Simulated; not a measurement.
Results of a calculation; reference values are marked as such.
The iridium ion Ir4+, 73 electrons, occupied as [Kr] 4d10 4f14 5s1.75 5p6 5d5 6d0.25 (fractional occupations, a model configuration).

Code: a radial shooting solver on a logarithmic mesh with Libxc functionals. Model: Dirac Kohn-Sham, PBE, spin-unpolarised, spherical densities, finite nucleus; open shells fill j = l - 1/2 first; Fermi nuclear charge, rms radius 5.4032 fm.

Energy parts (eV):
| part | energy |
|---|---|
| total | -485717.57 |
| kinetic | 553198.99 |
| electron-nucleus | -1215172.40 |
| Hartree | 185704.61 |
| exchange-correlation | -9448.77 |

Orbitals (lengths in bohr, moments of r in powers of bohr; <r^-3> diverges for s and p1/2; r(max) is where P^2 peaks):
| orbital | occ. | eigenvalue (eV) | r(max) | <r^4> | <r^-3> | small-component weight |
|---|---|---|---|---|---|---|
| 1s1/2 | 2 | -76033.52 | 0.01082 | 4.815e-07 | - | 8.50e-02 |
| 2s1/2 | 2 | -13333.09 | 0.06251 | 0.00007087 | - | 1.94e-02 |
| 2p1/2 | 2 | -12777.68 | 0.04620 | 0.00004232 | - | 1.95e-02 |
| 2p3/2 | 4 | -11150.18 | 0.05336 | 0.00006393 | 18750 | 1.74e-02 |
| 3s1/2 | 2 | -3156.583 | 0.1759 | 0.002592 | - | 6.44e-03 |
| 3p1/2 | 2 | -2906.942 | 0.1644 | 0.002270 | - | 6.39e-03 |
| 3p3/2 | 4 | -2550.578 | 0.1790 | 0.003079 | 4313 | 5.79e-03 |
| 3d3/2 | 4 | -2132.486 | 0.1397 | 0.002061 | 750.2 | 5.68e-03 |
| 3d5/2 | 6 | -2055.468 | 0.1437 | 0.002260 | 628.7 | 5.52e-03 |
| 4s1/2 | 2 | -712.6364 | 0.3977 | 0.05935 | - | 2.16e-03 |
| 4p1/2 | 2 | -607.1414 | 0.3965 | 0.06393 | - | 2.07e-03 |
| 4p3/2 | 4 | -522.8543 | 0.4268 | 0.08627 | 1022 | 1.84e-03 |
| 4d3/2 | 4 | -349.6227 | 0.4211 | 0.1061 | 158.0 | 1.64e-03 |
| 4d5/2 | 6 | -333.9709 | 0.4305 | 0.1163 | 129.5 | 1.58e-03 |
| 5s1/2 | 1.75 | -146.6189 | 0.8898 | 1.616 | - | 5.28e-04 |
| 4f5/2 | 6 | -113.6053 | 0.3926 | 0.2484 | 25.81 | 1.20e-03 |
| 5p1/2 | 2 | -113.0857 | 0.9434 | 2.288 | - | 4.51e-04 |
| 4f7/2 | 8 | -110.4758 | 0.3973 | 0.2636 | 24.56 | 1.17e-03 |
| 5p3/2 | 4 | -99.0019 | 1.021 | 3.173 | 168.9 | 3.89e-04 |
| 5d3/2 | 4 | -53.0769 | 1.226 | 9.248 | 16.77 | 2.40e-04 |
| 5d5/2 | 1 | -51.4486 | 1.257 | 10.22 | 13.59 | 2.28e-04 |
| 6s1/2 | 0 | -43.1799 | 2.077 | 45.23 | - | 1.15e-04 |
| 6p1/2 | 0 | -34.7150 | 2.345 | 75.24 | - | 9.15e-05 |
| 6p3/2 | 0 | -32.3357 | 2.523 | 97.07 | 29.27 | 8.22e-05 |
| 6d3/2 | 0.25 | -21.4222 | 3.366 | 297.3 | 3.093 | 5.39e-05 |
| 6d5/2 | 0 | -21.1168 | 3.426 | 315.1 | 2.590 | 5.30e-05 |

The highest occupied level is 6d3/2 at -21.422 eV. The configuration is held as typed, so some empty levels lie below it. Summed over all electrons, <r^2> = 35.97 bohr^2, which gives a Langevin (diamagnetic) susceptibility term of -28.5 x 10^-6 cm^3/mol. The density falls to 0.001 e/bohr^3 at r = 3.43 bohr.

Cost: the calculation behind this took 0.23 s (wall time) on one thread (processor not recorded).
